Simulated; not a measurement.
Reactions of CH8O2Si2 (`OC[SiH](O)[SiH3]`).

Isolated molecules relaxed with PBE0-D4/def2-TZVP; ΔE leaves out vibrations. CBS: MP2 limit from def2 TZ/QZ plus the TZ coupled-cluster correction, frozen cores. This one scheme is used for every species. Functionals use def2-TZVPP. B3LYP here is the variant with VWN-RPA as its local correlation; programs differ in this. For Ga outer-core shells are correlated without core-valence functions, which leaves a few kJ/mol of doubt a bond. Scalar relativity is left out up to krypton. One conformer a species, not always the lowest.

```tsv
reaction	B3LYP-D4 (kJ/mol)	MP2/CBS(def2) (kJ/mol)	CCSD(T)/CBS(def2) (kJ/mol)
`OC[SiH](O)[SiH3]` + `CC(F)(Cl)Cl` → `OC[SiH](O)F` + `CC([SiH3])(Cl)Cl`	-216	-248	-230
`OC[SiH](O)[SiH3]` + `FC[O][ZnH]` → `[SiH3]C[O][ZnH]` + `OC[SiH](O)F`	-165	-188	-174
`OC[SiH](O)[SiH3]` + `[OH][Ga]([OH])[SH]` → `[OH][Ga]([SH])[O][SiH3]` + `OC[SiH2]O`	-104	-113	-106
`OC[SiH](O)[SiH3]` + `O=CCO` → `O[SiH2][SiH3]` + `O=CCOCO`	31	38	34
`OC[SiH](O)[SiH3]` + `F[SiH2]SS` → `OC[SiH](O)S` + `F[SiH2]S[SiH3]`	-178	-201	-188
```

Largest T1 diagnostic: 0.017, for `[SiH3]C[O][ZnH]`.

Wall-clock times of runs on species here: CCSD(T)/def2-TZVPP single point (13 runs), 2.4 s to 5.6 min each. They ran on 2 to 4 threads of various AMD EPYC, Arm Neoverse and Intel Xeon processors (where recorded), plus one NVIDIA H100 GPU for 3 of the runs. Some shared hosts and GPUs; development build.
